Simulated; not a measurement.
Task: Neutral darmstadtium, configuration [Hg] 5f14 6p5 6d9 7s2 (a chosen configuration; the ground configuration is not known). Calculated with a radial shooting solver on a logarithmic mesh with Libxc functionals: scalar-relativistic Kohn-Sham, r2SCAN, spin-unpolarised, spherical densities, finite nucleus; meta-GGA in the generalised Kohn-Sham scheme; Fermi nuclear charge, rms radius 6.05 fm (estimated from 0.836 A^(1/3) + 0.57 fm). Some entries of the table are withheld. Estimate them.

| orbital | occ. | eigenvalue (eV) | <1/r> (bohr^-1) |
|---|---|---|---|
| 1s | 2 | -183106.6 | 178.5 |
| 2s | 2 | -36984.46 | (1) |
| 2p | 6 | -28149.29 | 30.61 |
| 3s | 2 | -9878.162 | 15.11 |
| 3p | 6 | -7509.227 | (2) |
| 3d | 10 | -6009.656 | 10.80 |
| 4s | 2 | -2798.369 | 6.605 |
| 4p | 6 | -2029.831 | (3) |
| 4d | 10 | -1456.403 | 4.863 |
| 4f | 14 | -916.6001 | 4.502 |
| 5s | 2 | -710.6773 | 3.100 |
| 5p | 6 | -458.4775 | 2.559 |
| 5d | 10 | -251.3814 | 2.184 |
| 6s | 2 | -123.3462 | 1.398 |
| 5f | 14 | -60.6319 | 1.735 |
| 6p | 5 | -56.9024 | 1.072 |
| 7s | 2 | -9.0201 | 0.4994 |
| 6d | 9 | -7.5791 | 0.7046 |

Result: 
(1) 2s <1/r> (bohr^-1): 42.19
(2) 3p <1/r> (bohr^-1): 11.97
(3) 4p <1/r> (bohr^-1): 5.433

Timing: the run behind this took 0.42 s of wall time on one thread of Intel Xeon Platinum 8259CL. The host was shared with other jobs.
